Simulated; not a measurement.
Neutral californium inside a hard spherical wall (all orbitals vanish at R), configuration held at [Rn] 5f10 7s2 and not refilled when levels cross. All-electron calculation, scalar-relativistic Kohn-Sham, r2SCAN, spin-polarised, spherical densities, finite nucleus; open shells are filled with parallel spins first (spin-orbit coupling, left out, can overturn this in heavy ions); meta-GGA in the generalised Kohn-Sham scheme; Fermi nuclear charge, rms radius 5.84 fm (estimated from 0.836 A^(1/3) + 0.57 fm). Program: a radial shooting solver on a logarithmic mesh with Libxc functionals. Eigenvalues in eV for spin up, with the zero of energy where the potential of the charges vanishes at infinity; a dash marks a level that is unbound or too diffuse for the functional's potential to be trusted. A positive occupied level is held by the wall or, in an anion where self-interaction has pushed it up, behind a barrier. The pressure on the wall is -dE/dV.

R (bohr)  E (hartree)  kinetic (hartree)    e(6s)    e(6p)   e(5f)   e(7s)  e(6d, empty)  e(7p, empty)  pressure (GPa)
free      -32916.9507          39793.157  -58.621  -25.801  -5.443  -4.144        -0.752        -0.624               0
15        -32916.9507          39793.157  -58.620  -25.800  -5.442  -4.143        -0.751        -0.618        0.000106
12        -32916.9504          39793.160  -58.599  -25.779  -5.421  -4.127        -0.728        -0.560         0.00403
8         -32916.9367          39793.269  -58.057  -25.245  -4.887  -3.653        -0.169         0.590           0.498
5         -32916.6807          39794.502  -54.860  -22.241  -1.700   1.143         3.607         9.633            26.9
4         -32916.0932          39797.114  -51.121  -18.826   2.224   9.537         8.751        23.338             161
2.5       -32907.8301          39831.041  -26.168    8.871  30.546  87.226        50.221        126.33            6640
2         -32890.7231          39893.666    8.397   53.321  65.488  203.46        112.79        264.64           35200

Run times: 8 timed runs behind this took 0.37 to 0.8 s of wall time each (median 0.5 s), on one thread (processor not recorded).
